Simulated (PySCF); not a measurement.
Parent: `[BH2:1][N:2]([CH3:3])[CH3:4]`, C2H8BN.

Theory: PBE0-D3(BJ)/def2-SVP geometry optimisation, gas phase (PySCF). One conformer each, not checked by frequencies here.

```
coordinate of the parent    value
                   B1–N2  1.391 Å
                   N2–C3  1.445 Å
                   N2–C4  1.444 Å
                B1–N2–C3   123.2°
                B1–N2–C4   123.2°
                C3–N2–C4   113.6°
```

Task: How does the shared frame change in `[CH3:1][N:2]([CH3:3])[BH:4][O:5][Si:6]([CH3:7])([CH3:8])[CH3:9]` with N2–B4–O5–Si6 180°, C5H16BNOSi? Atoms pair as B1 = B4, N2 = N2, C3 = C1, C4 = C3 (parent first).

Result: 
```csv
parent,relative,value in the relative,change
B1–N2,B4–N2,1.408 Å,+0.017
N2–C3,N2–C1,1.440 Å,-0.005
N2–C4,N2–C3,1.438 Å,-0.006
B1–N2–C3,B4–N2–C1,122.5°,-0.7
B1–N2–C4,B4–N2–C3,122.5°,-0.7
C3–N2–C4,C1–N2–C3,115.0°,+1.4
```

Of the parent's bonds, B1–N2 changes most (+0.017 Å). Bonds of the relative outside the shared frame: B4–O5 1.365, O5–Si6 1.681, Si6–C7 1.873, Si6–C8 1.874, Si6–C9 1.871 Å. Point group C2v → C1.

Of two timed runs behind this (PBE0-D3(BJ)/def2-SVP geometry optimisation; inputs of 12 to 25 atoms), the shorter took 18 s of wall time and the longer 10 min, on one thread of Arm Neoverse N1 or Intel Xeon at 2.7 GHz. The hosts were shared with other jobs.
